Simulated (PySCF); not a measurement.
Two-component Hartree-Fock for Po⁴¹⁺ (polonium, charge +41)

Start: [Kr] 4d7; 4d3/2 filled at m_j = -3/2, -1/2, +1/2, +3/2; 4d5/2 filled at m_j = +1/2, +3/2, +5/2. Calculated with PySCF 2.14 in an uncontracted even-tempered set (16 s from 5 bohr⁻², ratio 2.8; 14 p from 6.5 bohr⁻², ratio 2.8; 9 d from 6.5 bohr⁻², ratio 2.8; 3 f from 28 bohr⁻², ratio 3): generalised Hartree-Fock with the X2C-1e Hamiltonian and a Gaussian nucleus; one run each with spin-orbit coupling (SO) switched off, then screened by Boettger's factors.

```tsv
spinor shell	electrons	ε, spin-free (eV)	ε, screened SO (eV)	weight of nominal j (screened SO)	rms radius, screened SO (bohr)
1s1/2	2	-95471.9	-95425.8	1.000	0.0175
2s1/2	2	-18897.4	-18882.0	1.000	0.0707
2p1/2	2	-16413.8	-18198.8	1.000	0.0596
2p3/2	4	-16413.8	-15735.0	1.000	0.0682
3s1/2	2	-6016.6	-6011.1	1.000	0.179
3p1/2	2	-5294.9	-5705.9	1.000	0.170
3p3/2	4	-5294.9	-5133.6	1.000	0.187
3d3/2	4	-4576.7	-4648.5	1.000	0.163
3d5/2	6	-4576.7	-4524.0	1.000	0.167
4s1/2	2	-2614.2	-2612.1	1.000	0.370
4p1/2	2	-2345.2	-2479.5	1.000	0.370
4p3/2	4	-2345.2	-2290.9	1.000	0.402
4d3/2	4	-2069.8	-2089.0	0.993	0.385
4d5/2	3	-2069.8	-2053.9	0.994	0.393
```

| quantity | spin-free | screened SO |
| --- | --- | --- |
| E (hartree) | -21124.41881 | -21170.74782 |
| M_J | 9/2 | 9/2 |
| ⟨J²⟩ | 24.751 | 24.752 |
| ⟨L²⟩ | 12.001 | 16.117 |
| ⟨S²⟩ | 3.750 | 2.621 |

Each row is a mean over spinors that exchange with the open shell spreads.

Breit and QED terms are absent; they matter most for the inner s and p1/2 levels.

Densities and radii are taken from the X2C orbitals without a picture-change correction, which distorts them close to the nucleus.

Without spin-orbit coupling the j labels of p, d and f shells carry no meaning; the spin-free column gives the mean over the occupied spinors of each nl shell.

Time and hardware: of two timed runs behind this, the shorter took 6.7 s of wall time and the longer 17 s, on one thread of AMD EPYC 7B13. The hosts were shared with other jobs, which can slow a run. Work shared with other runs, such as the integrals, isn't counted.
